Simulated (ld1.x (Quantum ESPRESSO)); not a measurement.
Logarithmic derivatives: Ni, TM

- Element: Ni (Z = 28)
- Generator: ld1.x (Quantum ESPRESSO) 7.5
- Type: norm-conserving Troullier–Martins (Kleinman–Bylander form)
- Functional: PBE
- Relativity: fully relativistic
- Frozen core: [Ne] 3s2
- Valence charge: 16
- Reference configuration: 3p6 3d8 4s0.5 4p0 (charge +1.5)
- Partial waves: 3p (bound): rc 0.65 bohr; 3d (bound): rc 1.65 bohr; 4s (bound): rc 2.00 bohr
- Local potential: the s channel
- Core correction: none

Open shells are filled in proportion to 2j + 1 (rel_dist='average').

The phase is arctan(r·u′/u) with u = r·R(r), unwrapped; energies in Ry, scanned from -8 to 5 Ry. A pole is an energy at which the radial function vanishes at the test radius. The pseudo phase is shifted by a multiple of π to meet the all-electron one at the reference energy, and phase errors are pseudo minus all-electron; the curves can meet again beyond the range given. Levels narrower than the energy grid can be missing from the lists of poles.

Q: For each channel, where are the poles, and over which energies does the pseudopotential scatter like the atom?

A:

```tsv
channel	radius (bohr)	reference energy (Ry)	poles, all-electron	poles, pseudo	unbroken range about the reference energy with phases within 0.05 rad	phase error 1 Ry above the reference energy (rad)
s	2.20	-1.27	1.68	1.47	below 3.0	-0.006
p1/2	2.20	-6.40	-6.37, 2.89	-6.37	below -2.3	+0.004
p3/2	2.20	-6.24	-6.20, 2.98	-6.20	below -2.3	+0.005
d3/2	2.20	-1.70	-1.51	-1.50	below -0.4	+0.034
d5/2	2.20	-1.68	-1.49	-1.48	below -0.4	+0.034
```

Phases in the d5/2 channel:

```
E (Ry)  all-electron  pseudo
 -8.00         1.402   1.403
 -7.76         1.399   1.400
 -7.52         1.397   1.397
 -7.28         1.393   1.394
 -7.04         1.390   1.391
 -6.80         1.386   1.387
 -6.56         1.383   1.384
 -6.32         1.379   1.380
 -6.08         1.374   1.376
 -5.84         1.370   1.371
 -5.60         1.365   1.366
 -5.36         1.359   1.361
 -5.12         1.353   1.356
 -4.88         1.347   1.349
 -4.64         1.340   1.343
 -4.40         1.332   1.335
 -4.16         1.323   1.327
 -3.92         1.312   1.317
 -3.68         1.301   1.306
 -3.44         1.287   1.293
 -3.20         1.270   1.276
 -2.96         1.248   1.256
 -2.72         1.218   1.228
 -2.48         1.172   1.185
 -2.24         1.088   1.105
 -2.00         0.854   0.880
 -1.76        -0.599  -0.590
 -1.52        -1.537  -1.530
 -1.28        -1.712  -1.697
 -1.04        -1.793  -1.771
 -0.80        -1.849  -1.820
 -0.56        -1.899  -1.860
 -0.32        -1.951  -1.897
 -0.08        -2.009  -1.937
  0.16        -2.079  -1.980
  0.40        -2.171  -2.029
  0.64        -2.297  -2.089
  0.88        -2.479  -2.164
  1.12        -2.745  -2.260
  1.36        -3.107  -2.389
  1.60        -3.505  -2.562
  1.84        -3.836  -2.795
  2.08        -4.070  -3.086
  2.32        -4.229  -3.400
  2.56        -4.339  -3.684
  2.80        -4.419  -3.907
  3.04        -4.480  -4.072
  3.28        -4.527  -4.194
  3.52        -4.565  -4.285
  3.76        -4.597  -4.355
  4.00        -4.624  -4.410
  4.24        -4.648  -4.455
  4.48        -4.669  -4.491
  4.72        -4.688  -4.521
  4.96        -4.705  -4.547
```

Run time: the calculation behind this needed 5.3 s of wall time on one thread (processor not recorded).
